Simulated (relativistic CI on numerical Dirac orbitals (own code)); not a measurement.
# Electric-dipole lines of Lr LXVIII

Calculated at this level of theory: Dirac-Coulomb-Breit CI, KLI orbitals optimised for each configuration, QED by a radiative potential, unscaled Slater integrals (own radial code, finite nucleus).

CI space (outside the closed core [Ar] 3d10): 4s2.4p6, 4s2.4p5.4d, 4s2.4p5.4f, 4s.4p6.4d, 4s.4p6.4f, 4s2.4p5.5s, 4p6.4d.4f, 4s2.4p5.5p, 4s2.4p5.5d, 4s.4p6.5s, 4s2.4p5.5f, 4s2.4p5.5g, 4s.4p6.5p, 4p6.4f.5s, 4s.4p6.5d, 4s2.4p5.6s, 4s.4p6.5f, 4s2.4p5.6p, 4s.4p6.5g, 4s2.4p5.6d, 4s2.4p5.6f, 4p6.4d2, 4p5.4d3, 4p5.4d2.4f, 4p5.4d2.5s, 4p5.4d2.5p, 4p6.4f2, 4p5.4d.4f2, 4p5.4f3, 4p5.4f2.5s, 4p5.4f2.5p, 4p6.4d.5s, 4p5.4d.4f.5s, 4p5.4d.5s2, 4p5.4d.5s.5p. Double excitations out of closed p, d and f shells are left out; levels of such configurations are missing from the list, as are those of other unlisted configurations, and high levels can miss mixing partners. These lack a partner that the ground configuration has and come out too high: 4s2.4p5.5d, 4s2.4p5.5f, 4s2.4p5.5g, 4s2.4p5.6s, 4s2.4p5.6p.

```csv
λ vac (Å),Lower,Upper,A (s⁻¹),E lower (eV),E upper (eV)
6.1060,4s2.4p5.4d 3D°_2 [5],4s2.4p5.5f 3F_3 [63],4.78e+13,270.65,2301.18
6.1105,4s2.4p5.4d 3F°_3 [4],4s2.4p5.5f 3G_4 [60],5.97e+13,268.12,2297.15
6.3853,4s2.4p5.4d 3F°_4 [6],4s2.4p5.5f 3G_5 [64],6.61e+13,371.01,2312.73
6.3890,4s2.4p5.4d 1D°_2 [7],4s2.4p5.5f 1F_3 [67],5.48e+13,375.21,2315.79
6.4090,4s2.4p5.4d 3D°_3 [8],4s2.4p5.5f 3F_4 [68],5.83e+13,383.67,2318.21
7.1694,4s2.4p5.4f 3D_1 [10],4s2.4p5.5g 3F°_2 [76],9.53e+13,680.79,2410.13
7.1864,4s2.4p5.4f 3D_2 [12],4s2.4p5.5g 3F°_3 [79],8.71e+13,690.41,2415.66
7.1889,4s2.4p5.4f 3G_4 [11],4s2.4p5.5g 3H°_5 [78],1.13e+14,689.68,2414.34
7.1917,4s2.4p5.4f 3F_3 [13],4s2.4p5.5g 3G°_4 [81],1.01e+14,695.25,2419.25
7.2971,4s2.4p5.4f 3G_5 [14],4s2.4p5.5g 3H°_6 [80],1.16e+14,719.91,2419.00
7.2978,4s2.4p5.4f 1F_3 [15],4s2.4p5.5g 1G°_4 [82],1.07e+14,725.16,2424.07
7.3101,4s2.4p5.4f 3F_4 [16],4s2.4p5.5g 3G°_5 [84],1.09e+14,731.01,2427.09
7.3163,4s2.4p5.4f 1D_2 [17],4s2.4p5.5g 1F°_3 [83],1.02e+14,731.77,2426.41
14.365,4s2.4p6 1S_0 [1],4s2.4p5.4d 3D°_1 [19],2.18e+13,0.00,863.09
15.847,4s2.4p5.4d 3F°_3 [4],4s.4p6.4d 3D_2 [23],1.44e+13,268.12,1050.50
15.877,4s2.4p5.4f 3G_5 [14],4s.4p6.4f 3F°_4 [32],1.30e+13,719.91,1500.83
15.881,4s2.4p5.4f 3G_4 [11],4s.4p6.4f 3F°_3 [31],1.34e+13,689.68,1470.39
15.892,4s2.4p5.4d 3F°_4 [6],4s.4p6.4d 3D_3 [24],1.29e+13,371.01,1151.15
29.411,4s2.4p5.4d 3F°_3 [4],4s2.4p5.4f 3G_4 [11],1.47e+12,268.12,689.68
30.082,4s2.4p6 1S_0 [1],4s2.4p5.4d 1P°_1 [9],3.87e+12,0.00,412.16
```

Terms are leading LS components. Brackets give the number of a level in order of energy, since labels repeat. The list gives strong lines, with weight on those to low levels, without lines whose two gauges differ by over a factor of 2.5, among the lowest 400 of 2891 levels, so that lines to higher ones, which can be the strongest, are missing. Levels whose partners in the same complex of configurations lie outside the list can be far off, and so can their lines. Rates are taken at the computed energies, electric ones in the length gauge.

At this charge energies of transitions that change n are usually good to better than 1 %, and those within a shell (Δn = 0) to a few per cent.

LS names give the leading component of a level, which can be under half, so a name can repeat, a term be missing and a line seem to break the LS rules.

The calculation behind this took 2.9 s (wall time) on one thread of Intel Xeon 6975P-C (Granite Rapids). The host was shared with other jobs, which can slow a run.
